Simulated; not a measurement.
Consider the ligand exchange at the Si–C bond: `[SiH3]CC1[SiH2][SiH2]1` + `N[SiH](F)Br` → `F[SiH](Br)N[SiH3]` + `CC1[SiH2][SiH2]1`.

Gas-phase electronic energies from the program, PBE0-D4/def2-TZVP geometries. CCSD(T)/CBS is the MP2 limit (def2-TZVPP, def2-QZVPP) plus CCSD(T) − MP2 in def2-TZVPP, frozen cores. DFT in def2-TZVPP. B3LYP here is the variant with VWN-RPA as its local correlation; programs differ in this. For Br outer-core shells are correlated without core-valence functions, which leaves a few kJ/mol of doubt a bond. Scalar relativity is left out up to krypton. Each species was taken in one conformer, which may not be the lowest.

(1) Is it downhill or uphill in electronic energy at CCSD(T)/CBS, and by how much? (Best estimate.)

(2) What do these levels give: B3LYP-D4, ωB97M-V, B2PLYP, PBE, PBE0, HF/def2-QZVPP? (An estimate is asked.)

Largest T1 diagnostic among the species: 0.013.

Results:

(1) Computed: Downhill: ΔE = -59.9 kJ/mol.

(2) The calculation gave: B3LYP-D4 -59.4, ωB97M-V -58.2, B2PLYP -63.1, PBE -53.4, PBE0 -56.4, HF/def2-QZVPP -74.9 kJ/mol.

The D4 term adds +3.8 kJ/mol with B3LYP and +2.2 kJ/mol with PBE0; it sums over pairs of atoms, weighted by their polarisabilities, and B3LYP, whose exchange is more repulsive, gets the larger term. In def2-TZVPP, CCSD(T) changes the Hartree–Fock value by +13.4 kJ/mol (the triples alone add +1.9 kJ/mol) and MP2 changes it by +13.3 kJ/mol.

Wall times of runs on species here (7 to 15 atoms): PBE0-D4/def2-TZVPP single point (4 runs), 2.5 to 4.5 s each on 2 to 4 threads, plus one NVIDIA H100 GPU for one of the runs; PBE0-D4/def2-TZVP vibrational analysis, 1.9 min on 2 threads. They ran on various AMD EPYC and Arm Neoverse processors. The hosts and some GPUs were shared, and the program was a development build.
